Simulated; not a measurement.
`[OH][Ga]([Cl])[O][SiH3]` + `FC(F)(F)Br` → `[OH][Ga]([Br])[O][SiH3]` + `FC(F)(F)Cl`  (formal exchange of groups at a Ga–Cl bond)

Program: an electronic-structure code. Geometries: PBE0-D4/def2-TZVP. ΔE: electronic, gas phase. CCSD(T)/CBS is the MP2 limit (def2-TZVPP, def2-QZVPP) plus CCSD(T) − MP2 in def2-TZVPP, frozen cores. DFT in def2-TZVPP. For Br, Ga outer-core shells are correlated without core-valence functions, which leaves a few kJ/mol of doubt a bond. Scalar relativity is left out up to krypton. Each species was taken in one conformer, which may not be the lowest.

`[OH][Ga]([Cl])[O][SiH3]`:

```xyz
9

O     2.162   -1.244    1.609
Ga    1.373   -0.249    0.385
Cl    2.538    0.935   -0.923
O    -0.388   -0.251    0.262
Si   -1.533    0.473   -0.661
H     1.533   -1.737    2.144
H    -1.525    1.946   -0.453
H    -1.306    0.197   -2.105
H    -2.854   -0.071   -0.259
```

`FC(F)(F)Br`:

Z-matrix (Å, degrees):
```
C
F 1 1.321
F 1 1.321 2 108.8
Br 1 1.931 2 110.1 3 -120.8
F 1 1.321 2 108.8 3 118.4
```

`[OH][Ga]([Br])[O][SiH3]`:

Cartesian coordinates in Å:
```
O -1.474 -2.483 0.669
Ga -0.247 -1.216 0.758
Br 1.383 -1.326 2.313
O -0.328 0.124 -0.389
Si 0.507 1.489 -0.742
H -2.112 -2.324 -0.033
H -0.453 2.512 -1.228
H 1.215 2.011 0.458
H 1.509 1.214 -1.806
```

`FC(F)(F)Cl`:

Cartesian coordinates in Å:
```
F -0.704 0.637 -0.960
C -0.036 -0.048 -0.048
F 0.843 -0.823 -0.659
F -0.886 -0.812 0.615
Cl 0.783 1.047 1.053
```

(1) Is it downhill or uphill in electronic energy at CCSD(T)/CBS, and by how much? (Estimate.)

(2) What do these levels give: r2SCAN, PBE0, HF/def2-TZVPP, CCSD/def2-TZVPP, CCSD(T)/def2-TZVPP, MP2/def2-QZVPP? (Best estimate.)

Largest T1 diagnostic among the species: 0.013.

## Answers

(1) The calculation gave: Downhill: ΔE = -15.2 kJ/mol.

(2) The program gave: r2SCAN -14.2, PBE0 -16.4, HF/def2-TZVPP -20.0, CCSD/def2-TZVPP -15.5, CCSD(T)/def2-TZVPP -15.0, MP2/def2-QZVPP -14.9 kJ/mol.

In def2-TZVPP, CCSD(T) changes the Hartree–Fock value by +5.0 kJ/mol (the triples alone add +0.5 kJ/mol) and MP2 changes it by +5.0 kJ/mol.

Wall times of runs on species here (5 to 9 atoms): PBE0-D4/def2-TZVPP single point (4 runs), 1.3 to 8.5 s each on 2 to 4 threads; CCSD(T)/def2-TZVPP single point (4 runs), 3.8 to 18 s each on 2 to 4 threads, plus one NVIDIA H100 GPU for 2 of the runs; PBE0-D4/def2-TZVP relaxation (4 runs), 11 to 17 s each on 2 to 4 threads, plus one NVIDIA H100 GPU for 2 of the runs; PBE0-D4/def2-TZVP vibrational analysis (3 runs), 26 to 56 s each on 2 to 4 threads, plus one NVIDIA H100 GPU for one of the runs. They ran on AMD EPYC 7R13 or Arm Neoverse V2 (where recorded). Some hosts and some GPUs were shared, and the program was a development build.
